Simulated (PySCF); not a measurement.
Species: C3H4FNO2Se.
Z-matrix (Å and degrees, GFN2-xTB geometry), rows numbered from 1:
```
C 
Se  1  1.9296
O   2  1.5698  1  110.73
O   2  1.5699  1  111.28  3  -128.62
C   2  2.0123  1  102.69  3   116.03
F   5  1.3573  2  106.39  1   -57.45
C   5  1.4362  2  107.34  1    62.87
N   7  1.1420  5  176.86  2   -40.73
H   1  1.0909  2  105.56  3    61.30
H   1  1.0860  2  108.74  3  -179.77
H   1  1.0861  2  108.81  3   -57.43
H   5  1.0992  2  107.75  1  -175.08
```

A PySCF run (density fitting, gas phase, GFN2-xTB geometry) gave HOMO -7.38 eV, LUMO -2.94 eV, dipole 2.64 D and E = -2833.935 Eh.

Question: Which of these levels was it?
A. PBE0/STO-3G
B. KT3/pcSseg-0
C. HF/pcSseg-1

Answer: B. It is KT3/pcSseg-0. All candidates on this geometry:

```csv
level and settings,kind,basis functions,SCF cycles,E (Eh),HOMO (eV),LUMO (eV),dipole (D)
"KT3/pcSseg-0, fitting basis def2-qzvpp-jkfit",GGA,96,16,-2833.9346,-7.38,-2.94,2.64
PBE0/STO-3G,global hybrid,57,15,-2789.9828,-3.86,2.23,2.24
"HF/pcSseg-1, grid level 4, fitting basis def2-universal-jkfit",Hartree–Fock,180,12,-2818.8574,-12.30,2.17,3.47
```

The nearest other candidate, by the summed differences of HOMO and LUMO, is PBE0/STO-3G: its HOMO differs by +3.52 eV and its LUMO by +5.17 eV. Cycle counts include a coarse-grid stage where the run had one. KT3 was designed for NMR shieldings or shifts; total energies of different functionals aren't comparable.

Wall-clock times with 12 atoms in the input: PBE0/STO-3G NMR shielding, 8.5 s; HF/pcSseg-1 NMR shielding, 16 s; KT3/pcSseg-0 NMR shielding, 17 s. They ran on one thread of Intel Xeon Platinum 8488C. Each time covers all that its run computed. The hosts were shared with other jobs.
